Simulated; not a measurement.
Program: an electronic-structure code. Geometries: PBE0-D4/def2-TZVP. ΔE: electronic, gas phase. CCSD(T)/CBS is the MP2 limit (def2-TZVPP, def2-QZVPP) plus CCSD(T) − MP2 in def2-TZVPP, frozen cores. DFT in def2-TZVPP. B3LYP here is the variant with VWN-RPA as its local correlation; programs differ in this. For Se outer-core shells are correlated without core-valence functions, which leaves a few kJ/mol of doubt a bond. Scalar relativity is left out up to krypton. One conformer a species, not always the lowest.

`N=C=C(F)[SeH]` + `CC([SiH3])=C=N` → `N=C=C([SiH3])[SeH]` + `CC(F)=C=N`  (formal exchange of groups at the Se–C bond)

```csv
level,ΔE (kcal/mol)
PBE0-D4,-4.1
r2SCAN,-3.7
B3LYP,-4.3
CCSD/def2-TZVPP,-5.5
HF/def2-QZVPP,-6.7
MP2/def2-QZVPP,-5.2
SCS-MP2/def2-QZVPP,-5.4
HF/CBS(def2),-6.7
```

**Question.** What does CCSD(T)/CBS give? (An estimate is asked.)

**Answer.** The program gave: -5.1 kcal/mol. The listed levels differ from it by 1.0, 1.4, 0.8, -0.4, -1.6, -0.1, -0.3, -1.6 kcal/mol.

Largest T1 diagnostic among the species: 0.014.

In def2-TZVPP, CCSD(T) changes the Hartree–Fock value by +1.6 kcal/mol (the triples alone add +0.3 kcal/mol) and MP2 changes it by +1.5 kcal/mol. From PBE to PBE0 (25 % exact exchange), in def2-TZVPP and without D4, ΔE moves by −1.1 kcal/mol.

CCSD(T)/CBS has its own doubt, a few kJ/mol and more with outer-core shells, so smaller differences from it don't rank the levels.

Wall-clock times of runs on species here (7 to 12 atoms): PBE0-D4/def2-TZVPP single point (4 runs), 1.2 to 4.1 s each; PBE0-D4/def2-TZVP vibrational analysis (3 runs), 71 s to 3.4 min each. They ran on 2 to 4 threads of various Arm Neoverse and Intel Xeon processors (where recorded). Some hosts were shared, so the times are rough. The program was a development build.
